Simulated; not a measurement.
Results at the PBE0-D4/def2-TZVP geometry: zero-point energy (PBE0-D4/def2-TZVP) 149.8 kJ/mol; LUMO energy (PBE/def2-TZVPP) -1.99 eV; size of the dipole moment (ωB97M-V/def2-TZVPP) 3.78 D.

**Question.** Which molecule gave them?
A. `Cl[Si](Cl)(I)I`
B. `N#C[Si](F)(F)F`
C. `C[Si]([SiH3])(Cl)Cl`
D. `C[SiH](F)C#N`

**Answer.** D. The others give `N#C[Si](F)(F)F`: 47.8, -2.38, 1.68; `Cl[Si](Cl)(I)I`: 15.0, -2.76, 0.42; `C[Si]([SiH3])(Cl)Cl`: 172.4, -1.10, 1.95.

Wall-clock times of runs on species here: PBE0-D4/def2-TZVP vibrational analysis (4 runs), 30 s to 3.3 min each. They ran on 2 to 4 threads of Arm Neoverse V1 or Arm Neoverse V2 (where recorded). Some shared hosts; development build.
